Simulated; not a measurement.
Kinetic energies: the exact non-interacting value of the Kohn-Sham orbitals and orbital-free approximations, in hartree. Species: Te4+ [Kr] 4d10 5s2; La3+ [Xe]; Cn [Rn] 5f14 6d10 7s2. All-electron calculation, non-relativistic Kohn-Sham, exchange-only LDA, spin-polarised, spherical densities, point nucleus. Program: a radial shooting solver on a logarithmic mesh with Libxc functionals. Every spin shell is full or empty, so the densities are truly spherical. Functionals are evaluated on that one density, not self-consistently.

functional         Te4+     La3+       Cn
exact           6600.46  8210.87  40918.2
Thomas-Fermi     6254.6   7788.8    39227
TF + vW/5        6796.2   8442.5    41812
LC94             6604.5   8212.5    40934
revAPBEK         6619.4   8229.8    40986
Thakkar          6561.4   8156.4    40564
LKT              7847.6   9704.7    46655
PG1              7579.6   9380.9    45375
DePristo-Kress   6593.4   8197.8    40835
Ernzerhof        6573.5   8173.1    40734

Timing: 3 timed runs behind this took 0.28 to 0.51 s of wall time each, on one thread (processor not recorded).
